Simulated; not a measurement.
Results of a calculation; reference values are marked as such.
All-electron atom: Rf13+ in [Rn] 5f5 (the NIST ground configuration). Code: a radial shooting solver on a logarithmic mesh with Libxc functionals. Model: Dirac Kohn-Sham, PBE, spin-unpolarised, spherical densities, point nucleus; open shells are shared between the two j in proportion to 2j + 1.

Normalised radial functions P(r) = r R(r) (large component), r in bohr:

| r | 6s1/2 |
|---|---|
| 0.001731 | 0.1607 |
| 0.00229 | 0.1765 |
| 0.003055 | 0.1878 |
| 0.004042 | 0.1894 |
| 0.00539 | 0.1755 |
| 0.007132 | 0.1401 |
| 0.009513 | 0.0751 |
| 0.01269 | -0.0199 |
| 0.01679 | -0.1310 |
| 0.02239 | -0.2347 |
| 0.02963 | -0.2751 |
| 0.03951 | -0.1958 |
| 0.05228 | 0.0160 |
| 0.06973 | 0.2820 |
| 0.09226 | 0.3794 |
| 0.1231 | 0.1244 |
| 0.1628 | -0.3393 |
| 0.2172 | -0.5065 |
| 0.2873 | -0.0139 |
| 0.3832 | 0.6617 |
| 0.5071 | 0.5435 |
| 0.6763 | -0.4406 |
| 0.8948 | -1.1927 |
| 1.193 | -1.0510 |
| 1.579 | -0.4735 |
| 2.106 | -0.1022 |
| 2.787 | -0.0098 |
| 3.717 | -0.0003 |

6s1/2: eigenvalue -302.29 eV, 5 radial nodes at r = 0.0120, 0.0514, 0.133, 0.289, 0.603 bohr, <r> = 1.01 bohr, 90 % of the charge inside 1.41 bohr.

Timing: the calculation behind this took 0.16 s on one thread (processor not recorded).
